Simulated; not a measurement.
Reactions of BF5Si (`FB(F)[Si](F)(F)F`).

Calculated with an electronic-structure code (gas phase, PBE0-D4/def2-TZVP geometries, no zero-point term in ΔE). CCSD(T)/CBS adds triple-zeta CCSD(T) − MP2 to the extrapolated MP2 energy (def2 sets, frozen cores). This one scheme is used for every species. DFT in def2-TZVPP. B3LYP here is the variant with VWN-RPA as its local correlation; programs differ in this. No spin–orbit coupling; open shells (•) take unrestricted orbitals. Scalar relativity is left out up to krypton. Each species was taken in one conformer, which may not be the lowest. Close contacts that the SMILES don't draw, and that count in the energies: Cl···Zn 2.90 Å in `[CH3][Zn][S][Si](Cl)(Cl)Cl`.

| reaction | CCSD(T)/CBS(def2) (kcal/mol) |
| --- | --- |
| `FB(F)[Si](F)(F)F` + H–F → `FB(F)F` + `F[SiH](F)F` | ? |
| `FB(F)[Si](F)(F)F` + `CBC(O)F` → `CB[Si](F)(F)F` + `OC(F)B(F)F` | -1.4 |
| `FB(F)[Si](F)(F)F` + `O[SiH](O)O` → `O[SiH](O)O[Si](F)(F)F` + `FBF` | -41.3 |
| `FB(F)[Si](F)(F)F` → `FB(F)F` + `F[Si]F` | 30.9 |
| `FB(F)[Si](F)(F)F` + `CNC` → `CN(C)B(F)F` + `F[SiH](F)F` | ? |
| `FB(F)[Si](F)(F)F` + `N[SiH3]` → `FB(F)N[SiH3]` + `F[SiH](F)F` | -36.1 |
| `FB(F)[Si](F)(F)F` → `F[B]F`• + `F[Si](F)F`• | 96.9 |
| `FB(F)[Si](F)(F)F` + `[CH3][Zn][S][Si](Cl)(Cl)Cl` → `[CH3][Zn][S][Si](F)(F)F` + `FB(F)[Si](Cl)(Cl)Cl` | -0.2 |
| `FB(F)[Si](F)(F)F` + `O[Si](Cl)(Cl)Cl` → `F[Si](F)(F)O[Si](Cl)(Cl)Cl` + `FBF` | -39.2 |
| `FB(F)[Si](F)(F)F` + NH₃ → `NB(F)F` + `F[SiH](F)F` | ? |

(1) Fill in the missing values. (Best estimate.)

Largest T1 diagnostic: 0.015, for `F[B]F`•.

Results:

(1) The program gave: `FB(F)[Si](F)(F)F` + H–F → `FB(F)F` + `F[SiH](F)F`: -41.1 kcal/mol; `FB(F)[Si](F)(F)F` + `CNC` → `CN(C)B(F)F` + `F[SiH](F)F`: -38.5 kcal/mol; `FB(F)[Si](F)(F)F` + NH₃ → `NB(F)F` + `F[SiH](F)F`: -35.4 kcal/mol.

Wall-clock times of runs on species here (2 to 12 atoms): PBE0-D4/def2-TZVPP single point (24 runs), 0.15 to 8 s each on 2 to 4 threads, plus one NVIDIA H100 GPU for 4 of the runs; PBE0-D4/def2-TZVP vibrational analysis (23 runs), 1.2 s to 4.8 min each on 2 to 4 threads, plus one NVIDIA H100 GPU for 4 of the runs. They ran on various AMD EPYC, Arm Neoverse and Intel Xeon processors (where recorded). Some hosts and some GPUs were shared with other jobs. The program was a development build.
